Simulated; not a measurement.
**Ligand exchange: C2H7FSi + NH3 → C2H9NSi + HF**

Species: C2H7FSi `CC[SiH2]F`, singlet; NH3 (ammonia) `N`, singlet; C2H9NSi `CC[SiH2]N`, singlet; HF (hydrogen fluoride), singlet. The partners trade F for NH2: Si–F and H–NH2 bonds give way to Si–NH2 and H–F.

Shapes, held fixed at every level: PBE0-D4/def2-TZVP. Flexible molecules stand in one conformer, not always the lowest. Programs: an electronic-structure code. The zero-point and thermal change to 298 K, harmonic and unscaled (PBE0-D4/def2-TZVP), is -3.9 kJ/mol.

**Question.** Estimate ΔH(298 K) of this reaction.

**Answer.** The highest level, CCSD(T)/CBS estimate, gives ΔH(298 K) = +85.7 kJ/mol; the levels span +82.6 to +92.0. The column of differences is taken from that level and isn't an error. No measured value is set beside it here. The CBS estimate extrapolates MP2 from def2-TZVPP and def2-QZVPP and adds CCSD(T) − MP2 in the triple-zeta set, cores frozen.

```tsv
level	kind	ΔH(298 K) (kJ/mol)	less CCSD(T)/CBS estimate
r2SCAN-D4/def2-TZVPP	meta-GGA	+91.0	+5.3
BHLYP-D4/def2-TZVPP	global hybrid	+92.0	+6.3
PBE0-D4/def2-TZVPP	global hybrid	+82.6	-3.1
r2SCAN0-D4/def2-TZVPP	global hybrid	+88.3	+2.6
wB97M-V/def2-TZVPP	range-separated hybrid	+88.6	+2.9
wB97X-V/def2-TZVPP	range-separated hybrid	+89.7	+4.0
CCSD(T)/def2-TZVPP	coupled cluster or CI	+86.2	+0.5
CCSD(T)/CBS estimate	coupled cluster or CI	+85.7	0.0
```

Time and hardware: 32 of the runs behind this (inputs of 2 to 13 atoms) took 0.15 s to 2.2 min of wall time each (median 2.7 s), on 2 to 4 threads of AMD EPYC 7R13 or Arm Neoverse V1 (where recorded), plus one NVIDIA H100 GPU for 2 of the runs. Some hosts and some GPUs were shared with other jobs. The program was a development build.
